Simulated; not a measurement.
Saddle point of CH$_{7}$Al$_{2}$O$_{4}$, doublet (CH₅Al₂O₃ ([CH3][Al][O][Al]([OH])[OH]) + H₂O → AlH₃O₃ ([OH][Al]([OH])[OH]) + CH₄AlO ([CH3][Al][OH]); bonds formed: O2–H7; dative contacts that become bonds: Al1–O8; bonds broken: H7–O8), PBE0-D4/def2-TZVP structure:

```xyz
14
angstrom
Al -0.5956 -1.2964 0.7772
O 0.5129 0.1822 0.4629
Al 0.7757 1.8371 0.2054
O -0.4949 2.9349 0.0610
O 2.3750 2.3556 0.1157
C -1.7543 -1.6429 -0.7734
H 1.2317 -0.7643 0.4921
O 1.1256 -2.0087 0.5626
H -1.4202 2.7008 0.0924
H 2.6143 3.2686 -0.0307
H -1.1671 -1.5932 -1.6969
H -2.5627 -0.9085 -0.8425
H -2.2180 -2.6315 -0.7190
H 1.5777 -2.4336 1.2932
```

Energies are electronic, without zero-point energy. Barriers and step energies count from the start structure reached by relaxing down the imaginary mode; all methods use the PBE0-D4 structures, on which another method's saddle can fall below an end. Basis: def2-TZVPP, with def2-QZVPP for the basis limit; cores frozen in the correlated methods; orbitals are unrestricted. B3LYP uses VWN-RPA correlation. Extrapolation: Hartree–Fock as exp(−7.88 √X), correlation as X^−2.97.

| method | barrier (kcal/mol) | step energy (kcal/mol) |
| --- | --- | --- |
| SPW92 | 12.91 | -0.69 |
| PBE-D4 | ? | -3.82 |
| BLYP-D4 | 15.07 | -1.98 |
| r2SCAN-D4 | ? | -4.67 |
| B97M-V | 17.53 | -3.34 |
| PBE0-D4 | 14.99 | -4.13 |
| B3LYP-D4 | 15.93 | -2.46 |
| r2SCAN0-D4 | 15.63 | -4.52 |
| BHLYP-D4 | 17.82 | -2.56 |
| CAM-B3LYP-D4 | 15.92 | -2.25 |
| wB97X-V | 16.02 | -3.80 |
| wB97M-V | 16.17 | -1.12 |
| B2PLYP | 15.83 | -2.33 |
| PBE-QIDH | 15.83 | -3.42 |
| RPA on PBE | ? | -3.16 |
| HF | 20.47 | -3.19 |
| MP2 | 15.59 | -1.78 |
| CCSD | 17.09 | -2.88 |
| CCSD(T) | 16.45 | -2.56 |

Question: Fill in the withheld barriers. (To be estimated.)

Answer: The calculation gives: PBE-D4 13.68; r2SCAN-D4 14.65; RPA on PBE 15.32 kcal/mol. Each is the energy of the saddle less that of the start structure, by the same method.

For comparison, the barrier by CCSD(T) at an estimated basis limit (MP2 extrapolated from triple and quadruple zeta, plus CCSD(T) − MP2 in triple zeta) is 16.42 kcal/mol.

The T1 diagnostic stays at or below 0.014. ⟨S²⟩ of the unrestricted Hartree–Fock references: 0.75 (a pure state has 0.75).

Labels in which every atom is bracketed show which atoms are joined, not bond orders.

For scale, one of the runs: CCSD(T)/def2-TZVPP, 337 basis functions, launched by `dft run in.yaml --threads 4 --pin off --events-out ev --progress --plain --max-ram 46080MiB --backend cuda --devices 0, --max-vram 37GiB`. The run took 43 s on 4 CPU threads of an AMD EPYC 7R13 and a share of one NVIDIA H100 (shared host), with 0.91 GiB of host memory at its peak.
